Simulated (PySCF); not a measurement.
Computed with B3LYP-D3(BJ)/def2-TZVP // BP86-D3(BJ)/def2-SVP in PySCF. Isolated molecules, 0 K electronic values unless said otherwise. B3LYP has the VWN-RPA correlation part, as in Gaussian. 

Reference species: [Zr(Cl)(CH3)3] (neutral, multiplicity 1).

The mean distance from the central atom to its bonded neighbours is 2.252 Å. The coordination number comes out as 4. The HOMO–LUMO gap is 5.83 eV.

Changed species: [Zr(Cl)4] (0 of 4 Cl replaced by CH3; the reference has 3 of 4 Cl replaced by CH3).

### Question
What does the change do to the mean distance from the central atom to its bonded neighbours, coordination number and HOMO–LUMO gap?

### Answer
the mean distance from the central atom to its bonded neighbours increases by 0.083 Å, to 2.335 Å; the coordination number stays essentially unchanged; the HOMO–LUMO gap goes up by 0.62 eV, to 6.45 eV.
